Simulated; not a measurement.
Ionisation ladder of cadmium, from Cd I to Cd XXII. Each ion is in the ground configuration listed by NIST, and IE = E(next ion) - E(this ion). Calculated with a radial shooting solver on a logarithmic mesh with Libxc functionals: scalar-relativistic Kohn-Sham, PBE, spin-polarised, spherical densities, finite nucleus; open shells are filled with parallel spins first (spin-orbit coupling, left out, can overturn this in heavy ions); Fermi nuclear charge, rms radius 4.6087 fm.

| species | configuration | E (hartree) | IE, Delta-SCF (eV) | -e(HOMO) (eV) | HOMO | <r> HOMO (bohr) | IE, NIST (eV) | kind | error (eV) |
|---|---|---|---|---|---|---|---|---|---|
| Cd I | [Kr] 4d10 5s2 | -5594.52756 | 9.045 | 5.659 | 5s | 2.90 | 8.994 | exp. | +0.052 |
| Cd II | [Kr] 4d10 5s1 | -5594.19515 | 17.352 | 13.473 | 5s up | 2.64 | 16.908 | exp. | +0.444 |
| Cd III | [Kr] 4d10 | -5593.55746 | 37.809 | 30.444 | 4d | 1.25 | 37.47 | exp. | +0.341 |
| Cd IV | [Kr] 4d9 | -5592.16800 | 53.399 | 45.408 | 4d down | 1.20 | 51 | theory | +2.399 |
| Cd V | [Kr] 4d8 | -5590.20561 | 70.107 | 61.592 | 4d down | 1.15 | 68 | theory | +2.207 |
| Cd VI | [Kr] 4d7 | -5587.62922 | 87.766 | 78.803 | 4d down | 1.12 | 87 | theory | +0.766 |
| Cd VII | [Kr] 4d6 | -5584.40390 | 106.24 | 96.893 | 4d down | 1.08 | 105 | theory | +1.2 |
| Cd VIII | [Kr] 4d5 | -5580.49981 | 131.40 | 121.27 | 4d up | 1.05 | 130 | theory | +1.3 |
| Cd IX | [Kr] 4d4 | -5575.67097 | 152.20 | 141.70 | 4d up | 1.02 | 150 | theory | +2.2 |
| Cd X | [Kr] 4d3 | -5570.07776 | 173.70 | 162.87 | 4d up | 0.994 | 173 | theory | +0.7 |
| Cd XI | [Kr] 4d2 | -5563.69443 | 195.84 | 184.70 | 4d up | 0.971 | 195 | theory | +0.8 |
| Cd XII | [Kr] 4d1 | -5556.49745 | 218.55 | 207.15 | 4d up | 0.950 | 218 | theory | +0.6 |
| Cd XIII | [Kr] | -5548.46577 | 308.16 | 295.72 | 4p | 0.856 | 305 | theory | +3.2 |
| Cd XIV | [Ar] 3d10 4s2 4p5 | -5537.14100 | 333.32 | 320.82 | 4p down | 0.845 | 329 | theory | +4.3 |
| Cd XV | [Ar] 3d10 4s2 4p4 | -5524.89184 | 358.45 | 346.00 | 4p down | 0.834 | 358 | theory | +0.4 |
| Cd XVI | [Ar] 3d10 4s2 4p3 | -5511.71916 | 391.75 | 378.52 | 4p up | 0.822 | 385 | theory | +6.8 |
| Cd XVII | [Ar] 3d10 4s2 4p2 | -5497.32258 | 418.46 | 405.22 | 4p up | 0.811 | 421 | theory | -2.5 |
| Cd XVIII | [Ar] 3d10 4s2 4p1 | -5481.94428 | 445.07 | 431.92 | 4p up | 0.801 | 452.6 | semi-emp. | -7.5 |
| Cd XIX | [Ar] 3d10 4s2 | -5465.58836 | 518.38 | 504.72 | 4s | 0.765 | 513 | theory | +5.4 |
| Cd XX | [Ar] 3d10 4s1 | -5446.53839 | 549.64 | 535.74 | 4s up | 0.757 | 546.2 | semi-emp. | +3.4 |
| Cd XXI | [Ar] 3d10 | -5426.33955 | 965.65 | 933.45 | 3d | 0.325 | 963 | theory | +2.7 |
| Cd XXII | [Ar] 3d9 | -5390.85248 | 1031.5 | 998.63 | 3d down | 0.320 | 1026 | theory | +5.5 |

Reference values: NIST Atomic Spectra Database (exp. = measured, semi-emp. = semi-empirical, theory = theoretical value adopted there). Errors are taken from the NIST values before rounding. The ionisation energy per charge of the ion left behind rises most, in proportion, at Cd XXI ([Ar] 3d10), from 27.482 to 45.983 eV. Against the entries that are not theoretical the mean signed error is +0.6 % and the largest +2.6 %. Open shells are spherical and high-spin; term and fine-structure splittings are not resolved.

Timing: 23 timed runs behind this took 0.12 to 0.21 s of wall time each (median 0.17 s), on one thread (processor not recorded).
